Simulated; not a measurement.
Values are calculated unless marked as measured or tabulated.
Question: Neutral lawrencium, 103 electrons, occupied as [Rn] 5f14 7s2 7d1 (not the ground configuration). Code: a radial shooting solver on a logarithmic mesh with Libxc functionals. Model: scalar-relativistic Kohn-Sham, SCAN, spin-unpolarised, spherical densities, finite nucleus; meta-GGA in the generalised Kohn-Sham scheme; Fermi nuclear charge, rms radius 5.95 fm (estimated from 0.836 A^(1/3) + 0.57 fm). Some entries of the table are withheld. Estimate them.

orbital,occ.,eigenvalue (eV),<1/r> (bohr^-1),<r^2> (bohr^2)
1s,2,-153907.3,153.0,0.0001868
2s,2,-30160.71,36.18,(1)
2p,6,-23884.76,28.00,0.002640
3s,2,-7901.310,13.15,0.01766
3p,6,-6197.445,10.90,(2)
3d,10,-4968.890,(3),0.01687
4s,2,(4),5.758,0.07966
4p,6,(5),4.894,0.09636
4d,10,-1127.737,4.404,0.1042
4f,14,-662.5891,(6),0.09730
5s,2,-508.5448,2.673,0.3213
5p,6,-329.7666,2.257,0.4170
5d,10,-165.9095,1.907,0.5565
6s,2,-75.7202,1.126,1.564
6p,6,-35.6782,0.8492,2.587
5f,14,-17.4363,1.349,1.191
7s,2,-9.1172,0.3968,11.38
7d,1,-0.6445,0.09911,162.5

Answer: 
(1) 2s <r^2> (bohr^2): 0.002745
(2) 3p <r^2> (bohr^2): 0.01998
(3) 3d <1/r> (bohr^-1): 9.948
(4) 4s eigenvalue (eV): -2153.163
(5) 4p eigenvalue (eV): -1598.238
(6) 4f <1/r> (bohr^-1): 4.058

Time and hardware: the run behind this took 0.35 s (wall time) on one thread (processor not recorded).
